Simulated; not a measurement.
Reactions of `CO[Si](C)(O)Cl`.

Calculated with an electronic-structure code (gas phase, PBE0-D4/def2-TZVP geometries, no zero-point term in ΔE). CBS: MP2 limit from def2 TZ/QZ plus the TZ coupled-cluster correction, frozen cores. This one scheme is used for every species. Double bonds are as drawn, so ΔE can hold a change between cis and trans. DFT in def2-TZVPP. B3LYP here is the variant with VWN-RPA as its local correlation; programs differ in this. Elements past krypton have def2 core potentials. For Br, Ge, Hf, Mg, Se, Sn, Te, V outer-core shells are correlated without core-valence functions, which leaves a few kJ/mol of doubt a bond. Scalar relativity is left out up to krypton. Each species was taken in one conformer, which may not be the lowest.

| reaction | r2SCAN-D4 (eV) | B2PLYP (eV) | B3LYP-D4 (eV) | ωB97X-V (eV) | CCSD(T)/CBS(def2) (eV) |
| --- | --- | --- | --- | --- | --- |
| `CO[Si](C)(O)Cl` + `[Cl][Sn][Br]` → `CO[Si](C)(O)Br` + `[Cl][Sn][Cl]` | 0.20 | 0.20 | 0.20 | 0.18 | 0.18 |
| `CO[Si](C)(O)Cl` + `[OH][Mg][Br]` → `CO[Si](O)(Cl)Br` + `[CH3][Mg][OH]` | 1.46 | 1.43 | 1.40 | 1.46 | 1.37 |
| `CO[Si](C)(O)Cl` + `[CH3][Hf]([F])([F])[F]` → `CO[Si](C)(O)F` + `[CH3][Hf]([F])([F])[Cl]` | -0.29 | -0.32 | -0.27 | -0.25 | -0.33 |
| `CO[Si](C)(O)Cl` + `F/C=C/Br` → `C[Si](O)(Cl)Br` + `CO/C=C/F` | 0.11 | 0.20 | 0.17 | 0.14 | 0.19 |
| `CO[Si](C)(O)Cl` + `[NH]=[V]([F])([F])[Cl]` → `CO[Si](O)(Cl)Cl` + `[CH3][V](=[NH])([F])[F]` | 0.56 | 0.65 | 0.50 | 0.43 | 0.40 |
| `CO[Si](C)(O)Cl` + `CC(C)F` → `CO[SiH](C)O` + `CC(F)CCl` | 1.97 | 1.91 | 1.92 | 1.90 | 1.92 |
| `CO[Si](C)(O)Cl` + CH₄ → `C[Si](C)(O)Cl` + CH₃OH | 1.22 | 1.23 | 1.25 | 1.20 | 1.20 |
| `CO[Si](C)(O)Cl` + `[OH][GeH2][SeH]` → `C[O][GeH2][SeH]` + `CO[SiH](O)Cl` | 1.15 | 1.08 | 1.07 | 1.08 | 1.13 |
| `CO[Si](C)(O)Cl` + `NC(F)[TeH]` → `C[Si](N)(O)Cl` + `COC(F)[TeH]` | 0.45 | 0.45 | 0.47 | 0.42 | 0.43 |
| `CO[Si](C)(O)Cl` + `BCBO` → `CO[SiH](O)Cl` + `CBCBO` | 0.03 | 0.01 | 0.04 | 0.04 | 0.04 |

Largest T1 diagnostic: 0.030, for `[NH]=[V]([F])([F])[Cl]`, so its coupled-cluster energy is less sure.

Wall-clock times of runs on species here (3 to 13 atoms): PBE0-D4/def2-TZVPP single point (30 runs), 0.25 to 13 s each on 2 to 4 threads, plus one NVIDIA H100 GPU for 6 of the runs; PBE0-D4/def2-TZVP vibrational analysis (19 runs), 1.7 s to 5.1 min each on 2 to 4 threads, plus one NVIDIA H100 GPU for one of the runs. They ran on various AMD EPYC and Arm Neoverse processors (where recorded). Some hosts and some GPUs were shared with other jobs. The program was a development build.
